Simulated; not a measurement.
Ligand exchange: B(CH3)2(OH) + C2H10OSi2 → B(CH3)2(SiH3) + C2H8O2Si

Species: B(CH3)2(OH), singlet; C2H10OSi2 `CC[SiH](O)[SiH3]`, singlet; B(CH3)2(SiH3), singlet; C2H8O2Si `CC[SiH](O)O`, singlet. The partners trade OH for SiH3: B–OH and Si–SiH3 bonds give way to B–SiH3 and Si–OH.

Shapes, held fixed at every level: PBE0-D4/def2-TZVP. Flexible molecules stand in one conformer, not always the lowest. Programs: an electronic-structure code. Electronic energies: no zero-point or thermal term.

(1) Estimate ΔE of this reaction.

Results:

(1) The highest level, CCSD(T)/CBS estimate, gives ΔE = +39.6 kJ/mol; the levels span +34.9 to +47.7. The column of differences is taken from that level and isn't an error. No measured value is set beside it here. The CBS estimate extrapolates MP2 from def2-TZVPP and def2-QZVPP and adds CCSD(T) − MP2 in the triple-zeta set, cores frozen.

```
               level                    kind  ΔE (kJ/mol)  less CCSD(T)/CBS estimate
       HF/def2-TZVPP            Hartree–Fock        +34.9                       -4.7
r2SCAN-D4/def2-TZVPP                meta-GGA        +42.4                       +2.8
  PBE0-D4/def2-TZVPP           global hybrid        +47.7                       +8.1
  wB97M-V/def2-TZVPP  range-separated hybrid        +40.0                       +0.4
  wB97X-V/def2-TZVPP  range-separated hybrid        +42.0                       +2.4
   B2PLYP/def2-TZVPP           double hybrid        +41.7                       +2.1
     CCSD/def2-TZVPP   coupled cluster or CI        +40.3                       +0.7
CCSD(T)/CBS estimate   coupled cluster or CI        +39.6                        0.0
```

Run times: 27 of the runs behind this (inputs of 11 to 15 atoms) took 2.2 s to 5 min of wall time each (median 9 s), on 2 to 4 threads of AMD EPYC 7R13 or Arm Neoverse V2 (where recorded), plus one NVIDIA H100 GPU for 6 of the runs. Some hosts and some GPUs were shared, so the times are rough. The program was a development build.
